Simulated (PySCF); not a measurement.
Method: PBE-D3(BJ)/def2-TZVP // PBE0-D3(BJ)/def2-SVP (PySCF). Gas-phase values, no solvent. One relaxed conformer stands for a flexible species; it need not be the lowest. Excitations are Tamm–Dancoff values on a coarser integration grid. The basis has no diffuse functions, so Rydberg states are missing or too high.

Reference species: [Al(CH3)3(NH3)] (neutral, multiplicity 1).

T1 excitation (TDA): 4.53 eV
S1 excitation (TDA): 4.59 eV
HOMO–LUMO gap: 4.56 eV
LUMO: -0.94 eV

Changed species: [Al(CH3)3(pyridine)] (adduct with pyridine; the reference has adduct with NH3).

### Question
Predict the effect on the T1 excitation (TDA), S1 excitation (TDA), HOMO–LUMO gap and LUMO.

### Answer
the T1 excitation (TDA) drops by 2.13 eV, to 2.40 eV; the S1 excitation (TDA) decreases by 2.05 eV, to 2.54 eV; the HOMO–LUMO gap falls by 2.13 eV, to 2.43 eV; the LUMO falls by 1.95 eV, to -2.89 eV.
